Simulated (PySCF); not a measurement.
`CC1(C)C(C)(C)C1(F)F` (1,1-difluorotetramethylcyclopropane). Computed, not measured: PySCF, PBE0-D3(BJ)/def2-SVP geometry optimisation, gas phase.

```
atom  x, y, z in Å
C1    -1.6575    1.0782    0.2177
C2    -0.7706   -0.1409    0.1139
C3    -1.3760   -1.2541   -0.7095
C4     0.7794    0.0552    0.0905
C5     1.3363    1.4576    0.1737
C6     1.6176   -0.8747   -0.7560
C7     0.0805   -0.5033    1.2784
F8     0.2484   -1.7969    1.5990
F9     0.0056    0.2225    2.4063
H10   -1.7515    1.5740   -0.7617
H11   -1.2878    1.8145    0.9412
H12   -2.6680    0.7818    0.5399
H13   -1.4440   -0.9609   -1.7693
H14   -2.3968   -1.4695   -0.3567
H15   -0.8062   -2.1886   -0.6471
H16    2.3990    1.4232    0.4605
H17    1.2706    1.9604   -0.8043
H18    0.8195    2.0781    0.9155
H19    1.3045   -1.9225   -0.6757
H20    1.5744   -0.5809   -1.8168
H21    2.6708   -0.8242   -0.4382
```

Question: What is the repulsion energy of the bare nuclei, Σ ZA·ZB/RAB?

Answer: 516.40 Eh over 210 pairs, with full nuclear charges and distances in bohr; the largest single term is 21.27 Eh (C7 with F8, or a pair equal to it).

Question: What is the longest distance between nuclei?

Answer: H12···H21 and H14···H16, 5.660 Å.

Question: Give the dihedral angles C7–C4–C6–H19, H12–C1–C2–C4, H11–C1–C2–C3.

Answer: C7–C4–C6–H19 24° (synperiplanar); H12–C1–C2–C4 -162° (antiperiplanar); H11–C1–C2–C3 171° (antiperiplanar). Dihedral signs follow IUPAC: positive where, seen along the central bond, the front bond turns clockwise onto the rear one.

Question: Where is the centre of mass (commonest isotopes), and what is the radius of gyration?

Answer: Mass 134.091 u; centre at (0.034, -0.227, 0.571) Å; Rg = √(Σ m r²/M) = 1.891 Å. As Ia + Ib + Ic = 2 Σ m r², the three principal moments sum to 958.7 u·Å².

Question: How far apart are these pairs, which share no bond: C7···H17, F9···H10, H12···H20, H16···H21?

Answer: C7···H17 3.439 Å (3 bonds apart); F9···H10 3.867 Å (4 bonds apart); H12···H20 5.041 Å (5 bonds apart); H16···H21 2.436 Å (4 bonds apart).

Question: Write the matrix of distances between heavy atoms (Å, lower triangle).

Answer: 
```
C1    0.000
C2    1.511  0.000
C3    2.526  1.511  0.000
C4    2.646  1.563  2.646  0.000
C5    3.018  2.645  3.936  1.511  0.000
C6    3.936  2.646  3.018  1.511  2.526  0.000
C7    2.578  1.487  2.576  1.487  2.577  2.577  0.000
F8    3.716  2.447  2.874  2.447  3.716  2.876  1.343  0.000
F9    2.879  2.447  3.714  2.447  2.878  3.715  1.343  2.188  0.000
```

The point group is C2v within 0.08 Å; differences among equivalent distances and angles are scatter left by the optimiser. Not checked by PBE0-D3(BJ)/def2-SVP frequencies.

Time: 2.7 min wall. Hardware: one thread, Arm Neoverse V2, shared host. This is the geometry optimisation.
